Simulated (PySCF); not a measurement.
Bond dissociation energies of cyclopropylboronic acid

System: cyclopropylboronic acid, `OB(O)C1CC1` (C3H7BO2). Non-hydrogen atoms are numbered in `[OH:1][B:2]([OH:3])[CH:4]1[CH2:5][CH2:6]1`. These are map numbers, not IUPAC locants.

These are calculated values, M06-2X/def2-TZVP in PySCF (grid level 3) at geometries from PBE0-D3(BJ)/def2-SVP. Zero-point and thermal terms (298.15 K, 1 bar) come from unscaled GFN2-xTB harmonic frequencies, with soft modes damped to free rotors in the entropy. These were taken at the GFN2-xTB minima.

```csv
bond,r / Å,radicals,BDE(298 K) / kcal/mol,BDFE / kcal/mol,D₀ / kcal/mol,Dₑ / kcal/mol
C4–H,1.094,OB(O)[C]1CC1 + H•,101.8,93.2,100.2,108.9
C5–H,1.093,OB(O)[C@@H]1[CH]C1 + H•,107.3,98.7,105.8,114.9
O1–H,0.961,[O]B(O)C1CC1 + H•,111.4,102.6,109.8,118.2
B2–C4,1.555,O[B]O + [CH]1CC1,112.8,99.9,111.9,117.7
O1–B2,1.369,OH• + O[B]C1CC1,145.7,133.8,144.2,149.4
```

Homolysis to relaxed radicals in the gas phase; the table need not hold every single bond outside rings.

Weakest of these: C4–H (101.8 kcal/mol); strongest: O1–B2 (145.7 kcal/mol).

Known limits: the order of O1–H and B2–C4 is undecided: the gaps lie inside the method's error (some 10 kJ/mol, one structure a species).

Hardware: 1 thread of Arm Neoverse N1, shared with other jobs. Command: `OMP_NUM_THREADS=1 python redox_run.py task.json out`. Structures, frequencies and single points: 14 min.
